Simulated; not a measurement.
Problem. All-electron atom: Db5+ in [Rn] 5f14. All-electron calculation, Dirac Kohn-Sham, LB94 model potential, spin-unpolarised, spherical densities, finite nucleus; Fermi nuclear charge, rms radius 5.96 fm (estimated from 0.836 A^(1/3) + 0.57 fm). Program: a radial shooting solver on a logarithmic mesh with Libxc functionals.

Spin-orbit splittings of the eigenvalues, e(l+1/2) - e(l-1/2), with zeta = 2 splitting/(2l+1) and mean radii in bohr:

shell  occ.  splitting (eV)  zeta (eV)  <r> j=l-1/2  <r> j=l+1/2
2p        6            7626       5084      0.03582      0.04801
3p        6            1815       1210       0.1109       0.1326
3d       10           334.1      133.6       0.1134       0.1195
4p        6           501.1      334.1       0.2529       0.2935
4d       10           86.17      34.47       0.2859       0.2971
4f       14           24.71      7.060       0.2775       0.2828
5p        6           137.4      91.60       0.5260       0.6114
5d       10               ?          ?       0.6592       0.6870
5f       14           3.408     0.9738       0.8764       0.9002
6p        6           24.48      16.32        1.196        1.427

Estimate the 5d splitting.

Solution. 19.83 eV (zeta = 7.932 eV).

The calculation behind this took 0.26 s on one thread (processor not recorded).
